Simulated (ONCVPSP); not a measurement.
Cutoff test, Cr, ONCV

ONCVPSP 4.0.1 input, shortened (lines: element, Z, core and valence counts, functional; n l f; lmax; l rc ep ncon nbas qcut; lloc lpopt rc5 dvloc0; l nproj debl; icmod fcfact rcfact), LDA (Perdew-Wang 92), fully relativistic:

```
  Cr 24.00    3    4  -001012      upf
    1    0    2.00
    2    0    2.00
    2    1    6.00
    3    0    2.00
    3    1    6.00
    3    2    5.00
    4    0    1.00
    2
    0    1.30    0.00    4    8   10.90
    1    0.90    0.00    3    6    7.90
    2    2.10    0.00    3    7    7.70
    4    2    0.70    1.00
    0    3    3.90
    1    1    3.10
    2    1    2.80
    0    0.00    0.00
```

Open shells are filled in proportion to 2j + 1.

Question: For each optimised wave give the share of its norm inside rc, the residual kinetic energy above qcut (Ha) and the cutoffs (Ha) for errors of 10, 1, 0.1 and 0.01 mHa per electron.

Answer:

```
         wave  norm inside rc  residual KE  10 mHa  1 mHa  0.1 mHa     0.01 mHa
           3s           0.877      7.8e-08    28.2   37.0     44.0         49.8
           4s           0.029      2.6e-08    16.8   29.6     38.8         46.3
s projector 3           0.058      5.0e-07    26.2   37.3     45.9         52.3
     3p j=3/2           0.485      8.1e-04    19.1   26.6    131.1  not reached
     3p j=1/2           0.495      7.1e-04    19.5   26.5    130.1  not reached
     3d j=5/2           0.794      3.3e-06    18.3   21.9     25.0         27.6
     3d j=3/2           0.798      3.2e-06    18.3   21.9     24.9         27.6
```

The occupied waves need 37 Ha and 131 Ha for 1 and 0.1 mHa. 1 of 4 tests not solved or not reliable.

Cost: the ONCVPSP run behind this took 3.1 s of wall time on one thread (processor not recorded).
